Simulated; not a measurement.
Reactions of `B[NH][GaH2]`.

Gas-phase electronic energies from the program, PBE0-D4/def2-TZVP geometries. CCSD(T)/CBS is the MP2 limit (def2-TZVPP, def2-QZVPP) plus CCSD(T) − MP2 in def2-TZVPP, frozen cores. This one scheme is used for every species. DFT in def2-TZVPP. B3LYP here is the variant with VWN-RPA as its local correlation; programs differ in this. For Br, Ga, Se outer-core shells are correlated without core-valence functions, which leaves a few kJ/mol of doubt a bond. Scalar relativity is left out up to krypton. One conformer a species, not always the lowest.

| reaction | B3LYP-D4 (kJ/mol) | MP2/CBS(def2) (kJ/mol) | CCSD/CBS(def2) (kJ/mol) | HF/CBS(def2) (kJ/mol) | CCSD(T)/CBS(def2) (kJ/mol) |
| --- | --- | --- | --- | --- | --- |
| `B[NH][GaH2]` + `C#CS` → `BSC#C` + `[NH2][GaH2]` | 84 | 52 | 83 | 138 | 70 |
| `B[NH][GaH2]` + `O[SiH2]S[SiH3]` → `BO[SiH2]S[SiH3]` + `[NH2][GaH2]` | -4 | -1 | -3 | -6 | -2 |
| `B[NH][GaH2]` + `C=C[SiH3]` → `[SiH3]/C=[CH]\[GaH2]` + `BN` | 47 | 47 | 49 | 70 | 46 |
| `B[NH][GaH2]` + `C[SeH]` → `C[Se][GaH2]` + `BN` | -76 | -74 | -72 | -67 | -73 |
| `B[NH][GaH2]` + `[SiH3]P` → `P[SiH2][GaH2]` + `BN` | 20 | 32 | 27 | 37 | 26 |
| `B[NH][GaH2]` + `B1CN1` → `[GaH2][N]1BC1` + `BN` | -30 | -28 | -26 | -31 | -26 |
| `B[NH][GaH2]` + `C=N` → `BN=C` + `[NH2][GaH2]` | 3 | 15 | 17 | 29 | 15 |
| `B[NH][GaH2]` + HBr → `[GaH2][Br]` + `BN` | -102 | -96 | -98 | -114 | -96 |
| `B[NH][GaH2]` + HBr → `BBr` + `[NH2][GaH2]` | 50 | 41 | 43 | 46 | 43 |
| `B[NH][GaH2]` + `B1N[SiH2]1` → `BN1B[SiH2]1` + `[NH2][GaH2]` | 43 | 43 | 43 | 35 | 44 |

Largest T1 diagnostic: 0.016, for `BN=C`.

Wall times of runs on species here (2 to 12 atoms): PBE0-D4/def2-TZVPP single point (22 runs), 0.45 to 6 s each; PBE0-D4/def2-TZVP relaxation (22 runs), 2.3 s to 2.4 min each; MP2/def2-QZVPP single point (14 runs), 7 to 39 s each; PBE0-D4/def2-TZVP vibrational analysis (20 runs), 3.5 s to 3.1 min each. They ran on 2 to 4 threads of various AMD EPYC, Arm Neoverse and Intel Xeon processors (where recorded). Some hosts were shared, so the times are rough. The program was a development build.
